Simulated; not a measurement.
Consider the cleavage of the Si–Si bond: `C[SiH2][SiH2][TeH]` + `BN[SiH3]` → `BN([SiH3])[SiH2]C` + `[SiH3][TeH]`.

Program: an electronic-structure code. Geometries: PBE0-D4/def2-TZVP. ΔE: electronic, gas phase. CCSD(T)/CBS is the MP2 limit (def2-TZVPP, def2-QZVPP) plus CCSD(T) − MP2 in def2-TZVPP, frozen cores. Functionals use def2-TZVPP. def2 core potentials past Kr. For Te outer-core shells are correlated without core-valence functions, which leaves a few kJ/mol of doubt a bond. One conformer a species, not always the lowest.

`C[SiH2][SiH2][TeH]`:

Z-matrix (Å, degrees):
```
C
Si 1 1.872
H 1 1.092 2 110.7
H 1 1.092 2 110.7 3 -120.1
H 1 1.092 2 110.3 3 119.7
Si 2 2.337 1 110.4 3 -63.2
H 2 1.491 1 110.8 3 178.3
H 2 1.491 1 110.9 3 58.7
Te 6 2.506 2 108.5 1 -57.5
H 6 1.489 2 112.1 1 56.3
H 6 1.488 2 113.0 1 178.9
H 9 1.659 6 91.6 2 -50.0
```

`BN[SiH3]`:

Z-matrix (Å, degrees):
```
Si
N 1 1.745
H 1 1.487 2 110.4
H 1 1.480 2 107.6 3 -120.5
H 1 1.487 2 110.4 3 119.0
B 2 1.399 1 126.7 3 120.4
H 2 1.011 1 116.7 3 -59.6
H 6 1.198 2 119.6 1 -180.0
H 6 1.198 2 119.0 1 -0.0
```

`BN([SiH3])[SiH2]C`:

```xyz
15

B    -1.238    1.394   -0.091
N     0.007    0.745   -0.177
Si    1.501    1.525    0.293
Si    0.034   -0.914   -0.769
C    -0.714   -2.083    0.468
H    -2.230    0.807   -0.437
H    -1.315    2.517    0.322
H     2.384    1.706   -0.888
H     1.185    2.841    0.898
H     2.219    0.671    1.276
H    -0.690   -0.980   -2.064
H     1.467   -1.250   -1.001
H    -0.172   -2.045    1.416
H    -1.758   -1.824    0.659
H    -0.680   -3.111    0.096
```

`[SiH3][TeH]`:

```xyz
6

Si    0.320    0.118    0.552
Te   -1.656   -0.005   -0.964
H     1.344    1.059    0.034
H    -0.219    0.619    1.841
H     0.936   -1.218    0.748
H    -0.724   -0.573   -2.212
```

(1) Is it downhill or uphill in electronic energy at CCSD(T)/CBS, and by how much? (Best estimate.)

(2) What do these levels give: revPBE-D4, BLYP-D4, PBE0-D4, BHLYP-D4, ωB97X-V, B2PLYP, PBE-QIDH, LC-ωPBE, HF/def2-TZVPP, MP2/def2-TZVPP, CCSD(T)/def2-TZVPP, HF/CBS(def2)? (An estimate is asked.)

Largest T1 diagnostic among the species: 0.012.

Results:

(1) The calculation gave: Downhill: ΔE = -9.2 kcal/mol.

(2) The calculation gave: revPBE-D4 -5.4, BLYP-D4 -7.8, PBE0-D4 -5.9, BHLYP-D4 -10.2, ωB97X-V -8.9, B2PLYP -9.4, PBE-QIDH -8.4, LC-ωPBE -7.5, HF/def2-TZVPP -12.3, MP2/def2-TZVPP -10.9, CCSD(T)/def2-TZVPP -9.6, HF/CBS(def2) -12.8 kcal/mol.

From BLYP to BHLYP (50 % exact exchange), in def2-TZVPP and without D4, ΔE moves by −3.3 kcal/mol. In def2-TZVPP, CCSD(T) changes the Hartree–Fock value by +2.7 kcal/mol (the triples alone add +0.4 kcal/mol) and MP2 changes it by +1.4 kcal/mol. Leaving LDA and LC-ωPBE aside and taking each functional with its dispersion term where it has one, the values, not all of them listed here, spread over 5.8 kcal/mol, from BHLYP-D4 to PBE-D4. LDA lies −1.5 kcal/mol from PBE without D4.

Wall-clock times of runs on species here (6 to 15 atoms): revPBE-D4/def2-TZVPP single point (4 runs), 0.85 to 3.5 s each on 2 to 4 threads, plus one NVIDIA H100 GPU for one of the runs; PBE0-D4/def2-TZVPP single point (4 runs), 1 to 3.9 s each on 2 to 4 threads, plus one NVIDIA H100 GPU for one of the runs; MP2/def2-QZVPP single point (4 runs), 3.6 to 30 s each on 2 to 4 threads, plus one NVIDIA H100 GPU for one of the runs; PBE0-D4/def2-TZVP vibrational analysis (4 runs), 32 s to 3.7 min each on 2 to 4 threads, plus one NVIDIA H100 GPU for one of the runs. They ran on various AMD EPYC, Arm Neoverse and Intel Xeon processors (where recorded). Some hosts and some GPUs were shared, and the program was a development build.
